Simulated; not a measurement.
`[CH3][Ga]([F])[SH]` + NH₃ → `[NH2][Ga]([F])[SH]` + CH₄  (ligand exchange at a Ga–C bond)

Program: an electronic-structure code. Geometries: PBE0-D4/def2-TZVP. ΔE: electronic, gas phase. CBS: MP2 limit from def2 TZ/QZ plus the TZ coupled-cluster correction, frozen cores. This one scheme is used for every species. Functionals use def2-TZVPP. For Ga outer-core shells are correlated without core-valence functions, which leaves a few kJ/mol of doubt a bond. Scalar relativity is left out up to krypton. One conformer a species, not always the lowest.

(1) Is it downhill or uphill in electronic energy at CCSD(T)/CBS, and by how much? (Estimate.)

(2) What do these levels give: r2SCAN-D4, PBE0-D4, ωB97X-V, ωB97M-V, B2PLYP, PBE, r2SCAN, PBE0, HF/def2-TZVPP, CCSD/def2-TZVPP, HF/def2-QZVPP, MP2/CBS(def2)? (An estimate is asked.)

Largest T1 diagnostic among the species: 0.013.

Results:

(1) Computed: Downhill: ΔE = -9.9 kcal/mol.

(2) The calculation gave: r2SCAN-D4 -10.2, PBE0-D4 -9.2, ωB97X-V -10.5, ωB97M-V -9.7, B2PLYP -10.7, PBE -8.6, r2SCAN -10.2, PBE0 -9.3, HF/def2-TZVPP -12.6, CCSD/def2-TZVPP -10.6, HF/def2-QZVPP -12.6, MP2/CBS(def2) -10.3 kcal/mol.

In def2-TZVPP, CCSD(T) changes the Hartree–Fock value by +2.2 kcal/mol (the triples alone add +0.2 kcal/mol) and MP2 changes it by +1.8 kcal/mol.

Wall-clock times of runs on species here (4 to 8 atoms): B97M-V/def2-TZVPP single point (3 runs), 1 to 8 s each; PBE0-D4/def2-TZVP relaxation (4 runs), 0.85 to 90 s each. They ran on 2 to 4 threads of AMD EPYC 7R13 or Arm Neoverse V1 (where recorded). Some hosts were shared, and the program was a development build.
